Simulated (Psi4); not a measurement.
The Psi4 input:
```
memory 2 GB

molecule {
-1 1
S    -0.00000000   -0.00000000   -0.07863597
H     0.00000000    0.00000000    1.25817552
}

set {
  basis sto-3g
}

energy('r2scan')
print_variables()
```

### Question
What number of basis functions does Psi4 1.11 with R2SCAN/STO-3G give?

### Answer
10

### Question
What total energy does R2SCAN/STO-3G give?

### Answer
-394.1229 Eh

A gas-phase anion may not be bound at this level; its values then depend on the basis.
